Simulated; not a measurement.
Someone meant to run the program with CCSD/3-21G on C2H6N (SMILES C[N]C), doublet, at a GFN2-xTB geometry.

Here is a job for the program.
Input:
```yaml
crystal:
  periodic: [false, false, false]
  atoms:
    - {symbol: C, position: [1.21038693, -0.06406637, -0.15447247]}
    - {symbol: N, position_ang: [-0.03444764, 0.29146863, -0.69345432]}
    - {symbol: C, position_ang: [-1.17764586, 0.09419832, 0.09441112]}
    - {symbol: H, position_ang: [1.69188543, -0.78651789, -0.82594247]}
    - {symbol: H, position_ang: [1.17367087, -0.48123491, 0.86338227]}
    - {symbol: H, position_ang: [1.86282087, 0.81854994, -0.16149219]}
    - {symbol: H, position_ang: [-0.98869500, -0.34877932, 1.08415297]}
    - {symbol: H, position_ang: [-1.88247399, -0.53875757, -0.45942133]}
    - {symbol: H, position_ang: [-1.68933161, 1.05710944, 0.22084392]}
basis:
  gaussian:
    orbitals: 3-21G.json
magnetization: {spin_polarized: true, initial_magnetization: 1}
correlation: {method: ccsd}
```
The basis file holds 3-21G in the JSON format of the Basis Set Exchange.

What the program printed (banner, timings and long lists left out):

```
Error: invalid value for `crystal.atoms`: an atom of a molecule in open space has symbol and position_ang alone
```

Problem. Diagnose this run.

Solution. position was typed without its unit. The program stops before any SCF cycle: `Error: invalid value for 'crystal.atoms': an atom of a molecule in open space has symbol and position_ang alone`. Mend: position_ang.
```diff
   atoms:
-    - {symbol: C, position: [1.21038693, -0.06406637, -0.15447247]}
+    - {symbol: C, position_ang: [1.21038693, -0.06406637, -0.15447247]}
```
The mended run converges to -133.17307 Eh.
